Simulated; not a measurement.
Q: The table gives one normalised radial function P(r) = r R(r) (large component) of Po3+ in [Hg] 7f1 (r in bohr). Calculated with a radial shooting solver on a logarithmic mesh with Libxc functionals: Dirac Kohn-Sham, PBE, spin-unpolarised, spherical densities, point nucleus; open shells fill j = l - 1/2 first.

r           P
0.003349   0.0000
0.004724   0.0000
0.006663   0.0000
0.009399   0.0000
0.01326    0.0000
0.0187     0.0001
0.02617    0.0004
0.03691    0.0013
0.05207    0.0039
0.07345    0.0105
0.1036     0.0247
0.1461     0.0492
0.2061     0.0783
0.2908     0.0922
0.4102     0.0644
0.5786    -0.0122
0.8161    -0.1139
1.151     -0.1978
1.624     -0.2217
2.291     -0.1350
3.231      0.0861
4.558      0.2772
6.429      0.0918
9.068     -0.3347
12.79     -0.3077
18.04     -0.0532
25.45     -0.0016

Which n and l does it have? It may be an empty orbital.

A: n = 7, l = 3: the number of nodes gives n - l - 1 = 3, the rise at small r points to l (this Dirac orbital starts as r^gamma with gamma = sqrt((l + 1)^2 - (Z/c)^2) = 3.95; the j = 7/2 orbital of l + 1 starts with the same power, but with a smaller coefficient, and then steepens), and the extent must fit the shell. The curve is that of 7f7/2; the two j differ most near the nucleus, where j = l - 1/2 has the larger amplitude, and in heavy atoms j = l - 1/2 is also the more compact. 7f7/2 (empty): eigenvalue -6.499 eV, 3 radial nodes at r = 0.553, 2.87, 6.92 bohr, <r> = 9.67 bohr, 90 % of the charge inside 13.6 bohr.

The calculation behind this needed 0.16 s on one thread (processor not recorded).
